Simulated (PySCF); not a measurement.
CH4Cl2OSi, SMILES C[Si](O)(Cl)Cl. Atoms are numbered in the order given.

```xyz
9

C     -1.1204     1.7433     0.0000
Si     0.0965     0.3440     0.0000
O      1.6317     0.9834     0.0000
Cl    -0.1746    -0.8699    -1.6689
Cl    -0.1746    -0.8699     1.6689
H     -0.9766     2.3715     0.9014
H     -2.1559     1.3516     0.0000
H     -0.9766     2.3715    -0.9014
H      2.3617     0.3389     0.0000
```

The structure is a stationary point at PBE-D3(BJ)/def2-SVP. Other conformers were not sampled.

Level of theory: PBE/def2-TZVP in PySCF.

ESP charges are fitted to the potential on shells at 1.4 to 2.0 van der Waals radii. Atomic charges (e):

| atom | ESP fit | meta-Löwdin | IAO | Mulliken | Löwdin |
|---|---|---|---|---|---|
| C1 | -0.57 | -0.61 | -0.75 | -0.45 | -0.44 |
| Si2 | 0.39 | ___ | 1.23 | 0.59 | -0.53 |
| O3 | -0.50 | ___ | -0.76 | -0.46 | -0.09 |
| Cl4 | -0.14 | -0.29 | -0.31 | -0.22 | 0.22 |
| Cl5 | -0.14 | -0.29 | -0.31 | -0.22 | 0.22 |
| H6 | 0.20 | 0.15 | 0.18 | 0.15 | 0.14 |
| H7 | 0.17 | 0.15 | 0.18 | 0.15 | 0.14 |
| H8 | 0.20 | 0.15 | 0.18 | 0.15 | 0.14 |
| H9 | 0.39 | ___ | 0.37 | 0.32 | 0.19 |

Q: Complete the blanks. (An estimate is asked for; the answer gives what the named calculation found.)

A: 
- Si2, meta-Löwdin: 1.10
- O3, meta-Löwdin: -0.71
- H9, meta-Löwdin: 0.36

Computed Mayer and Wiberg (Löwdin basis) orders of the bonds:
```
bond     Mayer  Wiberg
-------  -----  ------
C1–Si2    1.03    1.24
Si2–O3    1.27    1.70
Si2–Cl4   1.17    1.78
Si2–Cl5   1.17    1.78
C1–H6     0.93    0.89
C1–H7     0.94    0.89
C1–H8     0.93    0.89
O3–H9     0.87    1.00
```
